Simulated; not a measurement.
Series: Ge29H36 with surface Ge-H replaced by Ge-Cl. Gas-phase values, no solvent. Each species was relaxed from one start; no search for lower structures was made at this level. All members: neutral, multiplicity 1. Level: PBE-D3(BJ)/def2-SVP.  Orbital energies are measured against the vacuum level.

| species | k (number of Cl groups) | LUMO (eV) |
|---|---|---|
| Ge29H36 nanodot | 0 | -2.03 |
| Ge29H35(Cl)1 nanodot, groups spread as far apart as possible | 1 | -2.35 |
| Ge29H34(Cl)2 nanodot, groups spread as far apart as possible | 2 | -2.53 |
| Ge29H32(Cl)4 nanodot, groups spread as far apart as possible | 4 | -2.72 |
| Ge29H27(Cl)9 nanodot, groups spread as far apart as possible | 9 | withheld |
| Ge29H24(Cl)12 nanodot, groups spread as far apart as possible | 12 | -3.69 |

Problem. Fit LUMO = a + b·x to the 5 complete rows by least squares, with x = k, the number of Cl groups. Give a, b and the rms residual, and predict the withheld value.

Solution. Means of the 5 rows: x̄ = 3.8, ȳ = -2.664 eV. Σ(x − x̄)² = 92.8 and Σ(x − x̄)(y − ȳ) = -11.954, so b = -0.129 and a = ȳ − b·x̄ = -2.174 eV. The rms residual is 0.083 eV. At x = 9 the line gives -3.34 eV. The run for Ge29H27(Cl)9 nanodot, groups spread as far apart as possible gave -3.35 eV, so the line is off by 0.01 eV, within twice the rms residual.

Codes: unnamed code.
